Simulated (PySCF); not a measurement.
Isomers of C8H9F, one GFN2-xTB conformer each. Single-point energies are computed at PBE0/pcSseg-1 (PySCF, gas phase, no added dispersion term), electronic only.

Problem. Rank them by PBE0/pcSseg-1 energy, lowest first (kJ/mol).
A. `[CH2:1]=[CH:2][C:3](=[CH2:4])[C:5](=[CH2:6])/[CH:7]=[CH:8]\[F:9]` with C1–C2–C3–C4 -179°, C2–C3–C5–C6 75°, C3–C5–C7–C8 11°
B. `[F:1][CH2:2][CH2:3][c:4]1[cH:5][cH:6][cH:7][cH:8][cH:9]1` with F1–C2–C3–C4 180°, C2–C3–C4–C5 89°
C. `[CH2:1]=[CH:2][C:3]1=[CH:4][C@@H:5]([CH2:6][F:7])[C:8]1=[CH2:9]` with C1–C2–C3–C4 180°, C4–C5–C6–F7 -77°
D. `[CH3:1][C@@H:2]([F:3])[c:4]1[cH:5][cH:6][cH:7][cH:8][cH:9]1` with C1–C2–C4–C5 90° (PhCHFCH3)
E. `Cc1ccc(C)c(F)c1`
F. `[CH2:1]=[C:2]1[CH:3]=[CH:4][C@@H:5]([CH2:6][F:7])[C:8]1=[CH2:9]` with C4–C5–C6–F7 -171°
G. `[CH3:1][CH2:2][c:3]1[cH:4][cH:5][cH:6][c:7]([F:8])[cH:9]1` with C1–C2–C3–C4 89°
H. `[CH3:1][CH2:2][c:3]1[cH:4][cH:5][c:6]([F:7])[cH:8][cH:9]1` with C1–C2–C3–C4 89° (1-ethyl-4-fluorobenzene)
I. `[CH2:1]=[CH:2][C:3]1=[CH:4][CH2:5][CH2:6][C:7]([F:8])=[CH:9]1` with C1–C2–C3–C4 169°, C3–C4–C5–C6 31°, C4–C5–C6–C7 -44°, C5–C6–C7–F8 -150°, C2–C3–C9–C7 165°
J. `[CH3:1][c:2]1[cH:3][cH:4][c:5]([CH2:6][F:7])[cH:8][cH:9]1` with C4–C5–C6–F7 0°
K. `[CH2:1]=[CH:2][C:3]1=[CH:4][C@@H:5]([F:6])[CH2:7][C:8]1=[CH2:9]` with C1–C2–C3–C4 -148°, C3–C4–C5–F6 -128°, C4–C5–C7–C8 13°, C5–C7–C8–C9 161°, C2–C3–C8–C7 -170°

Solution. E (0.0), G (12.9), D (14.2), H (15.0), J (23.5), B (26.3), I (160.0), K (183.7), F (188.1), A (286.3), C (291.2).

As drawn, the lowest has an aromatic ring, which the highest lacks; the highest has a four-membered ring and a C=C bond outside aromatic rings, which the lowest lacks. Neighbours about 10 kJ/mol apart or less (CCc1cccc(F)c1 and C[C@@H](F)c1ccccc1; C[C@@H](F)c1ccccc1 and CCc1ccc(F)cc1; CCc1ccc(F)cc1 and Cc1ccc(CF)cc1; Cc1ccc(CF)cc1 and FCCc1ccccc1; others) can change places with a better method, another conformer or zero-point energy. GFN2-xTB itself gives, in the same order: 0.0, 14.5, 29.2, 15.3, 23.9, 33.8, 156.1, 180.1, 174.7, 305.3, 285.6. Both levels put the same isomer lowest; measured from each level's own lowest isomer, the values differ by up to 19.0 kJ/mol (C=CC(=C)C(=C)/C=C\F: 305.3 against 286.3).

Problem. Which frontier levels, dipoles and rotational constants go with these structures?

Solution. 
| SMILES | HOMO (eV, PBE0/pcSseg-1) | LUMO (eV) | dipole (D) | A, B, C (MHz) |
| --- | --- | --- | --- | --- |
| Cc1ccc(C)c(F)c1 | -6.83 | -0.23 | 1.48 | 3029, 1303, 921.5 |
| CCc1cccc(F)c1 | -7.10 | -0.39 | 1.86 | 2961, 1151, 890.2 |
| C[C@@H](F)c1ccccc1 | -7.27 | -0.32 | 1.75 | 3495, 1123, 969.6 |
| CCc1ccc(F)cc1 | -6.95 | -0.44 | 1.99 | 4438, 946.8, 840.1 |
| Cc1ccc(CF)cc1 | -6.91 | -0.28 | 1.85 | 4722, 936.4, 789.2 |
| FCCc1ccccc1 | -7.30 | -0.34 | 1.80 | 4479, 843.3, 757.7 |
| C=CC1=CCCC(F)=C1 | -6.12 | -1.06 | 1.67 | 2656, 1249, 874.2 |
| C=CC1=C[C@@H](F)CC1=C | -6.63 | -1.24 | 1.73 | 3017, 1177, 905.7 |
| C=C1C=C[C@@H](CF)C1=C | -6.36 | -1.27 | 1.64 | 2932, 1295, 960.2 |
| C=CC(=C)C(=C)/C=C\F | -6.45 | -0.88 | 1.22 | 1964, 1443, 1229 |
| C=CC1=C[C@@H](CF)C1=C | -6.70 | -1.32 | 1.65 | 3584, 931.7, 780.5 |

Problem. As an exercise, what shares would exp(−E/RT) give at 2000 K from these electronic energies alone (no entropy, no degeneracies)?

Solution. RT = 16.629 kJ/mol: Cc1ccc(C)c(F)c1 36.5 %, CCc1cccc(F)c1 16.8 %, C[C@@H](F)c1ccccc1 15.5 %, CCc1ccc(F)cc1 14.8 %, Cc1ccc(CF)cc1 8.9 %, FCCc1ccccc1 7.5 %, C=CC1=CCCC(F)=C1 under 0.1 %, C=CC1=C[C@@H](F)CC1=C under 0.1 %, C=C1C=C[C@@H](CF)C1=C under 0.1 %, C=CC(=C)C(=C)/C=C\F under 0.1 %, C=CC1=C[C@@H](CF)C1=C under 0.1 %.

Time and hardware: 11 timed runs behind this (PBE0/pcSseg-1 NMR shielding; inputs of 18 atoms) took 31 s to 2.1 min of wall time each (median 81 s), on one thread of various Arm Neoverse and Intel Xeon processors (where recorded). Some hosts were shared with other jobs.
